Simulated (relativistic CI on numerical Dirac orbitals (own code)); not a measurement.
## Cf25+: sensitivity of the levels to the model

Base calculation: Dirac-Coulomb-Breit CI, separate exchange-only KLI orbitals for each configuration, QED by a radiative potential, unscaled Slater integrals.

Configuration list (outside the closed core [Kr] 4d10 4f14): 5s2 5p6 5d5, 5s2 5p6 5d4 5f, 5s2 5p5 5d6, 5s2 5p6 5d4 6s, 5s2 5p6 5d4 5g, 5s 5p6 5d6, 5s2 5p5 5d5 5f, 5s2 5p6 5d4 6p, 5s2 5p6 5d3 5f 6s, 5s2 5p5 5d5 5g, 5s 5p6 5d5 5f, 5s2 5p6 5d3 6s 6p, 5s2 5p6 5d4 6d, 5s2 5p6 5d4 7s, 5s2 5p6 5d3 6s2, 5s2 5p6 5d2 5f 6s2, 5s2 5p6 5d2 5g 6s2, 5s2 5p5 5d3 5f 6s2, 5p6 5d7, 5p5 5d8, 5p5 5d7 5f. Double excitations out of closed p, d and f shells are left out; levels of such configurations are missing from the list, as are those of other unlisted configurations, and high levels can miss mixing partners. These lack a partner that the ground configuration has and come out too high: 5s2 5p5 5d5 5g.

The lowest level and the first level of each name with at least 55 % of one term (blank where a level has no safe partner in the second run):

| Level | Base (cm⁻¹) | Shift (cm⁻¹) |
| --- | --- | --- |
| 5s2 5p6 5d5 4P_5/2 | 0 | 0 |
| 5s2 5p6 5d5 2D_3/2 | 192531 | +5 |
| 5s2 5p6 5d5 4G_9/2 | 244884 | +9 |
| 5s2 5p6 5d5 4D_1/2 | 252911 | +9 |
| 5s2 5p6 5d5 2I_13/2 | 252947 | +10 |
| 5s2 5p6 5d5 2G_7/2 | 276782 | +15 |
| 5s2 5p6 5d5 4F_5/2 | 282503 | +7 |
| 5s2 5p6 5d5 2P_3/2 | 344854 | +24 |
| 5s2 5p5 5d6 4H°_13/2 | 1194570 | +1017 |
| 5s2 5p5 5d6 4I°_15/2 | 1219895 | +1017 |

At this charge energies of transitions that change n are usually good to better than 1 %, and those within a shell (Δn = 0) to a few per cent. Terms inside the open d or f shell come out 10 to 20 % too wide with unscaled integrals.

**Question.** One thing was changed in a second run, which moved the levels as shown. Which?
A. configuration mixing switched off
B. QED terms removed
C. P86 correlation estimate
D. Breit term removed
E. one mean potential for all configurations

**Answer.** C. P86 correlation estimate. A correlation estimate moves all levels of a configuration together before mixing; mixed levels move by a weighted share.

LS names give the leading component of a level, which can be under half, so a name can repeat, a term be missing and a line seem to break the LS rules.

Two timed runs behind this needed 15 s of wall time each, on one thread of Intel Xeon Platinum 8488C (Sapphire Rapids). The hosts were shared with other jobs, which can slow a run.
